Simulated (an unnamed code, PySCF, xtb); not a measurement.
Gas-phase reaction 5 R1 + R2 → P1 + 2 P2 + P3 + 2 P4, each structure at its B3LYP-D3(BJ)/def2-TZVP stationary point, reached from a drawn start (curvature not checked).
P1: CH4 (SMILES C), charge 0, multiplicity 1.
R1: H2 (SMILES [H][H]), charge 0, multiplicity 1.
P2, HCl (SMILES Cl) (charge 0, multiplicity 1):
```xyz
2

Cl     0.000     0.000     0.641
H      0.000     0.000    -0.641
```
P3: NH3 (SMILES N), charge 0, multiplicity 1.
P4: SiH4 (SMILES [SiH4]), charge 0, multiplicity 1.
R2: CH7Cl2NSi2 (SMILES C[Si](Cl)(Cl)N[SiH3]), charge 0, multiplicity 1.

```tsv
level	reaction energy (eV)	minus MP2/CBS(cc-pV(T+d)Z, cc-pV(Q+d)Z) + ΔCCSD(T)/cc-pV(T+d)Z
GFN2-xTB	-0.055	-2.347
HF/cc-pV(D+d)Z	0.857	-1.435
HF/cc-pV(Q+d)Z	1.430	-0.862
PBE-D3(BJ)/def2-TZVPP	2.158	-0.133
BLYP-D3(BJ)/def2-TZVPP	2.247	-0.045
revPBE-D3(BJ)/def2-TZVPP	2.293	0.002
r2SCAN/def2-TZVPP	2.323	0.032
B97M-V/def2-TZVPP	2.135	-0.156
B3LYP/def2-TZVPP	1.708	-0.583
B3LYP-D3(BJ)/def2-TZVPP	2.197	-0.094
B3LYP-D4/def2-TZVPP	2.204	-0.087
BHLYP/def2-TZVPP	1.715	-0.576
CAM-B3LYP-D4/def2-TZVPP	2.063	-0.228
MP2/cc-pV(D+d)Z	1.843	-0.449
MP2/cc-pV(Q+d)Z	2.650	0.359
SCS-MP2/cc-pV(D+d)Z	1.569	-0.722
CCSD/cc-pV(D+d)Z	1.256	-1.036
CCSD/cc-pV(T+d)Z	1.935	-0.357
CCSD(T)/cc-pV(T+d)Z	2.117	-0.174
MP2/CBS(cc-pV(T+d)Z, cc-pV(Q+d)Z) + ΔCCSD(T)/cc-pV(T+d)Z	2.291	0.000
```

 The comparison column counts from a level with limits of its own.

P less R. No zero-point or thermal terms. One arrangement of each flexible species, with no search for the lowest.

Cores are frozen in the correlated methods. CBS(a, b) extrapolates the correlation energy as X⁻³ and adds the Hartree–Fock energy of set b.

The values were computed with the unnamed code (Gaussian basis) for Hartree–Fock, density functionals and correlated methods; PySCF for the D3/D4 terms; xtb for the GFN methods. All values are computed, each at the level named.

The unnamed code is an electronic-structure program.
